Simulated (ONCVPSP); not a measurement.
Configuration tests for actinium (ONCV)

* Element: Ac
* Generator: ONCVPSP 4.0.1
* Type: optimised norm-conserving Vanderbilt (ONCV)
* Functional: PBE
* Relativity: scalar-relativistic
* Frozen core: [Xe] 4f14 5d10
* Valence charge: 11
* Reference configuration: 6s2 6p6 6d1 7s2
* Partial waves: 6s+7s: rc 2.65 bohr, ncon 4, nbas 8, qcut 5.5 1/bohr, 3 projectors, debl 2.6 Ha; 6p: rc 2.15 bohr, ncon 5, nbas 8, qcut 4.1 1/bohr, 1 projector; 6d: rc 3.70 bohr, ncon 4, nbas 8, qcut 4.9 1/bohr, 1 projector; f scattering state at 0.15 Ha: rc 2.95 bohr, ncon 5, nbas 9, qcut 4 1/bohr, 1 projector
* Local potential: polynomial inside 1.90 bohr (lpopt 5, dvloc0 0 Ha)
* Core correction: none

In the f channel the program set the typed energies aside and used 0.001 Ha.

Energies are relative to the spin-unpolarised reference configuration 6s2 6p6 6d1 7s2; without spin polarisation the order of configurations can differ from experiment. Not all tests gave a result: 1 of 4 tests not solved or not reliable.

```csv
valence configuration,charge,ΔE all-electron (eV),error AE − PS (meV)
6s2 6p6 6d1 7s1,+1,6.260,-1.9
6s2 6p6 6d1 7s0,+2,17.509,-3.6
6s2 6p6 6d2 7s0,+1,7.562,-17
```

Levels in the configuration 6s2 6p6 6d1 7s0:

```csv
level,all-electron (eV),pseudo (eV)
6s,-53.076,-53.080
6p,-32.487,-32.473
6d,-13.359,-13.345
```

Note: no bound ghost flagged; GHOST(+) flagged for s at 113.1 eV.

Time and hardware: the ONCVPSP run behind this needed 4.1 s on one thread (processor not recorded).
